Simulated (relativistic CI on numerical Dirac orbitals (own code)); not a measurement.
Inner-shell lines of Tm XLVII

Computed by Dirac-Coulomb-Breit CI, orbitals from a KLI potential per configuration, QED by a radiative potential, unscaled Slater integrals (own radial code, finite nucleus).

CI space (outside the closed core 1s2 2p6 3s2 3p6): 2s²3d⁵, 2s3d⁵4p. Levels of other configurations are missing.

The table holds the strongest lines. The upper levels have an inner-shell vacancy. Auger decay, open to those above the ionisation limit, is not computed, and radiative decays to configurations outside the model are missing too. Absolute energies can be off by a few tenths of a per cent, so close lines can change order. LS names give the leading component, which can be well under half, for lower levels too. Brackets number the levels in order of energy.

```csv
λ (Å),Upper,Lower,A (s⁻¹),gA (s⁻¹)
1.18414,2s3d⁵4p ⁴H°13/2 [48],2s²3d⁵ ²H11/2 [4],7.57e+13,1.06e+15
1.18376,2s3d⁵4p ⁴K°13/2 [89],2s²3d⁵ ²I11/2 [13],6.59e+13,9.23e+14
1.1836,2s3d⁵4p ²K°15/2 [93],2s²3d⁵ ²I13/2 [15],7.79e+13,1.25e+15
1.18345,2s3d⁵4p ²H°11/2 [145],2s²3d⁵ ²G9/2 [25],7.11e+13,8.54e+14
1.183,2s3d⁵4p ²I°13/2 [214],2s²3d⁵ ²H11/2 [30],7.49e+13,1.05e+15
1.18175,2s3d⁵4p ²H°11/2 [121],2s²3d⁵ ²I13/2 [15],6.29e+13,7.55e+14
1.17418,2s3d⁵4p ⁴G°11/2 [157],2s²3d⁵ ²H11/2 [4],7.75e+13,9.30e+14
1.17396,2s3d⁵4p ⁴G°11/2 [252],2s²3d⁵ ²I11/2 [13],7.36e+13,8.84e+14
1.17387,2s3d⁵4p ²I°13/2 [266],2s²3d⁵ ²I13/2 [15],7.93e+13,1.11e+15
1.17383,2s3d⁵4p ²H°11/2 [268],2s²3d⁵ ²I13/2 [15],9.18e+13,1.10e+15
1.17353,2s3d⁵4p ²H°11/2 [390],2s²3d⁵ ²H11/2 [30],6.61e+13,7.93e+14
1.17339,2s3d⁵4p ⁴H°13/2 [392],2s²3d⁵ ²H11/2 [30],5.68e+13,7.95e+14
1.17333,2s3d⁵4p ⁴G°9/2 [206],2s²3d⁵ ²F7/2 [9],7.25e+13,7.25e+14
1.17329,2s3d⁵4p ²G°9/2 [395],2s²3d⁵ ²H11/2 [30],9.37e+13,9.37e+14
1.17301,2s3d⁵4p ⁴H°11/2 [191],2s²3d⁵ ⁴G9/2 [6],7.96e+13,9.56e+14
1.17299,2s3d⁵4p ²I°13/2 [177],2s²3d⁵ ²H11/2 [4],7.26e+13,1.02e+15
1.17282,2s3d⁵4p ²H°11/2 [360],2s²3d⁵ ²G9/2 [25],8.18e+13,9.82e+14
1.17277,2s3d⁵4p ²K°15/2 [295],2s²3d⁵ ²I13/2 [15],8.51e+13,1.36e+15
1.17249,2s3d⁵4p ⁴H°13/2 [287],2s²3d⁵ ²I11/2 [13],7.07e+13,9.90e+14
1.17226,2s3d⁵4p ²I°13/2 [412],2s²3d⁵ ²H11/2 [30],5.94e+13,8.31e+14
```

Cost: the run behind this needed 0.9 s of wall time on one thread (processor not recorded).
